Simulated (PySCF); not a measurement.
Record of a relaxation.

Compound: C4H7Al.
SMILES with atom numbers: `[CH2:1]=[C:2]1[CH2:3][C@@H:4]1[AlH2:5]` (hydrogens: H6, H7 on C1; H8, H9 on C3; H10 on C4; H11, H12 on Al5)

Method: PBE0-D3(BJ)/def2-SVP geometry optimisation, gas phase (PySCF 2.14.0); density fitting, grid level 1; the optimiser is geomeTRIC in internal coordinates, started from a GFN2-xTB structure with every atom displaced at random (about 0.01 Å). 9 of its 11 geometries are shown. The frame can shift and turn from step to step; on so coarse a grid that alone can change the energy by a few meV, and forces under 0.02 eV/Å are noise.

Step 0: E = -10843.1930 eV, largest atomic force 3.643 eV/Å
```
atom  x, y, z in Å  |  force x, y, z in eV/Å
C1     -1.434    1.434   -0.185   -1.634   3.216  -0.512
C2     -0.800    0.326   -0.108    2.024  -2.939   0.090
C3     -0.630   -0.935    0.581    1.900   1.246   0.805
C4      0.243   -0.578   -0.682   -0.969   0.015   0.791
Al5     2.073   -0.266   -0.110   -0.443  -0.018   0.037
H6     -1.267    2.176   -0.978    0.191  -0.169   0.049
H7     -2.207    1.719    0.528   -0.175  -0.141   0.195
H8     -1.368   -1.682    0.535   -1.258  -1.222  -0.245
H9     -0.079   -0.909    1.560   -0.467  -0.102  -0.648
H10    -0.121   -1.077   -1.585    0.304  -0.046  -0.252
H11     3.241    0.208   -0.982    0.602   0.212  -0.669
H12     2.388   -0.443    1.417   -0.075  -0.052   0.358
```

Step 1: E = -10843.4433 eV, largest atomic force 0.495 eV/Å
```
atom  x, y, z in Å  |  force x, y, z in eV/Å
C1     -1.434    1.469   -0.179    0.206  -0.256   0.035
C2     -0.794    0.309   -0.072   -0.061   0.266  -0.125
C3     -0.676   -0.967    0.601   -0.025  -0.312  -0.017
C4      0.253   -0.591   -0.598   -0.375  -0.152   0.285
Al5     2.107   -0.227   -0.123    0.076   0.153   0.009
H6     -1.164    2.193   -0.948    0.043   0.091  -0.082
H7     -2.251    1.726    0.497   -0.072  -0.012   0.043
H8     -1.451   -1.742    0.466    0.162   0.250  -0.118
H9     -0.225   -0.993    1.598    0.074  -0.008   0.071
H10    -0.022   -1.083   -1.540    0.099   0.042  -0.098
H11     3.251    0.239   -1.140   -0.135  -0.089  -0.004
H12     2.446   -0.362    1.428    0.009   0.027   0.002
```

Step 2: E = -10843.4715 eV, largest atomic force 0.323 eV/Å
```
atom  x, y, z in Å  |  force x, y, z in eV/Å
C1     -1.391    1.468   -0.172    0.035   0.010   0.035
C2     -0.783    0.295   -0.058   -0.072   0.036  -0.091
C3     -0.707   -0.998    0.596    0.115  -0.062   0.100
C4      0.254   -0.619   -0.564   -0.161  -0.213   0.181
Al5     2.096   -0.195   -0.099   -0.011   0.065  -0.060
H6     -1.077    2.205   -0.917   -0.010  -0.019  -0.008
H7     -2.234    1.726    0.476    0.009   0.017   0.011
H8     -1.485   -1.749    0.411    0.001   0.089  -0.079
H9     -0.283   -1.051    1.608   -0.012  -0.012  -0.023
H10     0.005   -1.099   -1.521    0.098   0.086  -0.063
H11     3.148    0.240   -1.211    0.015  -0.028   0.017
H12     2.494   -0.252    1.443   -0.009   0.032  -0.019
```

Step 4: E = -10843.4908 eV, largest atomic force 0.172 eV/Å
```
atom  x, y, z in Å  |  force x, y, z in eV/Å
C1     -1.323    1.460   -0.147   -0.024   0.073   0.065
C2     -0.766    0.262   -0.043   -0.047  -0.101  -0.005
C3     -0.745   -1.051    0.589    0.093   0.142   0.028
C4      0.249   -0.684   -0.530    0.073  -0.077  -0.111
Al5     2.066   -0.141   -0.099   -0.035  -0.002   0.019
H6     -0.977    2.193   -0.883    0.007  -0.029   0.004
H7     -2.157    1.749    0.500   -0.001   0.004  -0.006
H8     -1.546   -1.752    0.337   -0.069  -0.036  -0.003
H9     -0.359   -1.153    1.611   -0.027  -0.009  -0.001
H10     0.044   -1.124   -1.516    0.003   0.015   0.013
H11     3.082    0.235   -1.262    0.034   0.005  -0.008
H12     2.473   -0.021    1.434   -0.005   0.017   0.003
```

Step 5: E = -10843.4942 eV, largest atomic force 0.116 eV/Å
```
atom  x, y, z in Å  |  force x, y, z in eV/Å
C1     -1.301    1.456   -0.130    0.055   0.002  -0.002
C2     -0.760    0.248   -0.045   -0.038  -0.067   0.017
C3     -0.743   -1.066    0.582   -0.042   0.045  -0.033
C4      0.243   -0.709   -0.545    0.087   0.035  -0.069
Al5     2.044   -0.125   -0.102    0.004   0.021   0.005
H6     -0.948    2.178   -0.872   -0.018   0.030  -0.001
H7     -2.121    1.759    0.527    0.005  -0.012   0.000
H8     -1.563   -1.750    0.331    0.008  -0.013   0.028
H9     -0.356   -1.177    1.601   -0.009  -0.019   0.017
H10     0.046   -1.139   -1.536   -0.040  -0.017   0.032
H11     3.083    0.235   -1.253    0.003  -0.004   0.005
H12     2.416    0.063    1.434   -0.014  -0.001   0.000
```

Step 6: E = -10843.4954 eV, largest atomic force 0.081 eV/Å
```
atom  x, y, z in Å  |  force x, y, z in eV/Å
C1     -1.288    1.454   -0.126    0.007  -0.006   0.035
C2     -0.755    0.241   -0.051   -0.007  -0.001  -0.056
C3     -0.739   -1.072    0.576   -0.059  -0.004  -0.024
C4      0.241   -0.721   -0.559    0.068   0.044  -0.007
Al5     2.033   -0.117   -0.105    0.023   0.021   0.004
H6     -0.950    2.185   -0.866    0.019  -0.016  -0.012
H7     -2.098    1.753    0.544   -0.011   0.000   0.012
H8     -1.566   -1.751    0.335    0.035   0.003   0.015
H9     -0.347   -1.184    1.594    0.000  -0.012   0.009
H10     0.040   -1.155   -1.547   -0.045  -0.017   0.018
H11     3.095    0.237   -1.238   -0.016  -0.008   0.003
H12     2.372    0.100    1.434   -0.014  -0.006   0.003
```

Step 8: E = -10843.4962 eV, largest atomic force 0.054 eV/Å
```
atom  x, y, z in Å  |  force x, y, z in eV/Å
C1     -1.283    1.452   -0.122    0.018   0.008   0.011
C2     -0.753    0.237   -0.055   -0.044  -0.015  -0.027
C3     -0.736   -1.076    0.570    0.013   0.002   0.020
C4      0.243   -0.721   -0.567    0.019  -0.007   0.015
Al5     2.027   -0.104   -0.104    0.003  -0.002  -0.001
H6     -0.940    2.181   -0.862   -0.003   0.002   0.003
H7     -2.090    1.752    0.552    0.000   0.000  -0.002
H8     -1.558   -1.761    0.331    0.001  -0.001  -0.012
H9     -0.343   -1.191    1.588    0.001   0.005  -0.003
H10     0.032   -1.162   -1.550   -0.005   0.006  -0.004
H11     3.096    0.249   -1.229   -0.001   0.002  -0.001
H12     2.344    0.116    1.439   -0.002  -0.001   0.002
```

Step 9: E = -10843.4962 eV, largest atomic force 0.041 eV/Å
```
atom  x, y, z in Å  |  force x, y, z in eV/Å
C1     -1.282    1.450   -0.121    0.015   0.007   0.009
C2     -0.754    0.235   -0.056   -0.034  -0.011  -0.019
C3     -0.736   -1.078    0.568    0.018   0.003   0.016
C4      0.245   -0.721   -0.568    0.004  -0.008   0.011
Al5     2.027   -0.100   -0.103   -0.004  -0.004  -0.002
H6     -0.938    2.181   -0.860   -0.004   0.002   0.003
H7     -2.089    1.750    0.553    0.000   0.000  -0.003
H8     -1.555   -1.765    0.327   -0.004  -0.003  -0.009
H9     -0.344   -1.193    1.587   -0.001   0.005  -0.003
H10     0.033   -1.162   -1.550    0.004   0.005  -0.004
H11     3.096    0.255   -1.226    0.003   0.004   0.000
H12     2.337    0.121    1.442    0.002   0.000   0.001
```

Step 10: E = -10843.4962 eV, largest atomic force under 0.02 eV/Å
```
atom  x, y, z in Å  |  force x, y, z in eV/Å
C1     -1.282    1.447   -0.120    0.006   0.004   0.005
C2     -0.756    0.231   -0.059   -0.011  -0.004  -0.010
C3     -0.735   -1.083    0.565    0.014   0.005   0.002
C4      0.248   -0.721   -0.568   -0.014   0.000   0.003
Al5     2.027   -0.094   -0.100   -0.009  -0.005   0.000
H6     -0.936    2.181   -0.854   -0.002   0.001   0.002
H7     -2.092    1.745    0.553    0.000  -0.001  -0.001
H8     -1.550   -1.772    0.318   -0.005  -0.004  -0.001
H9     -0.347   -1.195    1.584   -0.002  -0.001  -0.001
H10     0.037   -1.161   -1.552    0.012   0.000  -0.002
H11     3.095    0.266   -1.222    0.004   0.004   0.002
H12     2.331    0.128    1.446    0.006   0.001   0.000
```

**Question.** Summarise the path.

**Answer.** The energy falls by 0.3033 eV from step 0 to step 10; nine tenths of that is first reached at step 2. It falls at every step. The largest force goes from 3.643 to under 0.02 eV/Å. Among the bonds Al5–H11 changes most, from 1.533 to 1.591 Å; the atoms move by 0.282 Å rms after alignment.

**Question.** Follow the three bonds and two angles with the largest change from start to end.

**Answer.** 
```
step  E above end (eV)  largest force (eV/Å)  Al5–H11 (Å)  C1=C2 (Å)  C3–H8 (Å)  C3–C4–Al5 (°)  Al5–C4–H10 (°)
   0            0.3033                 3.643        1.533      1.278      1.051          108.8           129.0
   1            0.0529                 0.495        1.600      1.329      1.104          115.1           122.1
   2            0.0248                 0.323        1.592      1.326      1.097          117.4           121.2
   3            0.0110                 0.307        1.588      1.325      1.093          120.5           119.4
   4            0.0055                 0.172        1.589      1.326      1.094          120.5           119.0
   5            0.0020                 0.116        1.591      1.327      1.096          119.8           119.3
   6            0.0009                 0.081        1.592      1.327      1.097          119.0           120.1
   7            0.0003                 0.046        1.592      1.327      1.096          118.7           120.7
   8            0.0001                 0.054        1.591      1.327      1.096          118.7           121.1
   9            0.0000                 0.041        1.591      1.327      1.096          118.7           121.3
  10            0.0000            under 0.02        1.591      1.327      1.096          118.8           121.4
```

What follows is the cost of the whole optimisation. The run took 43 s on one thread, Arm Neoverse V1 (aarch64), shared host, and the process peaked at 0.44 GiB of memory.
